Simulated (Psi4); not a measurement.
C₃H₁₀Si (SMILES C[SiH](C)C), singlet, at a GFN2-xTB geometry.

The Psi4 input:
```
memory 2 GB

molecule mol {
0 1
Si    0.042276    0.174106    0.357680
C    -0.946773    1.323303   -0.793067
C     1.759986   -0.153379   -0.394195
C    -0.887149   -1.474418    0.561715
H     0.198179    0.816165    1.676717
H    -1.082073    0.882450   -1.776987
H    -1.933493    1.531068   -0.390131
H    -0.442258    2.275261   -0.928633
H     2.350852   -0.806272    0.241215
H     1.684992   -0.627132   -1.369230
H     2.317264    0.769795   -0.521987
H    -1.021120   -1.977604   -0.392021
H    -1.872706   -1.321189    0.991059
H    -0.347882   -2.153061    1.215759
}

set {
  basis 3-21g
  reference rhf
  freeze_core true
}

energy('ccsd(t)')
print_variables()
```

Task: What does this run give for the nuclear repulsion energy, number of basis functions, coupled-cluster correlation energy (without the perturbative part), total energy?

Result: 
```
Property                                                                  Result
------------------------------------------------------------------  ------------
nuclear repulsion energy                                             173.7673 Eh
number of basis functions                                                     60
coupled-cluster correlation energy (without the perturbative part)    -0.3830 Eh
total energy                                                        -406.5966 Eh
```
